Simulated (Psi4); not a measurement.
Input for Psi4:
```
memory 2 GB

molecule {
0 1
C    -0.00195152   -0.00061004    0.38481069
H    -0.00751045   -0.00234774    1.48094753
C    -0.00123091    1.44790471   -0.09715431
H     0.00424357    1.48409224   -1.18472901
H    -0.88573890    1.97154531    0.25886234
H     0.87836999    1.97364557    0.26781215
C     1.25514309   -0.72222321   -0.09422305
H     1.29052529   -0.73769513   -1.18172798
H     2.14862954   -0.22046678    0.27077580
H     1.28432200   -2.98178724    0.69362172
C    -1.25239927   -0.72520857   -0.10694449
H    -1.27670860   -0.74075155   -1.19475225
H    -1.26684969   -1.75231611    0.25102616
H    -2.15073527   -0.22558539    0.24896396
}

set {
  basis 3-21g
  stability_analysis check
  scf_type pk
}

energy('scf')
print_variables()
```

Q: What does this run give for the dipole moment, nuclear repulsion energy, total energy, number of basis functions?

A: 
The dipole moment comes out as 2.57 D, the nuclear repulsion energy is 132.1776 Eh and the total energy is -156.2247 Eh. The number of basis functions is 56. The molecule is isobutane with one C–H bond stretched to 2.2 times its length, run as a closed-shell singlet in restricted HF. That overstates the ionic character of a stretched bond, so the dipole moment and energy are not those of isobutane at equilibrium, nor a reliable picture of the breaking bond.
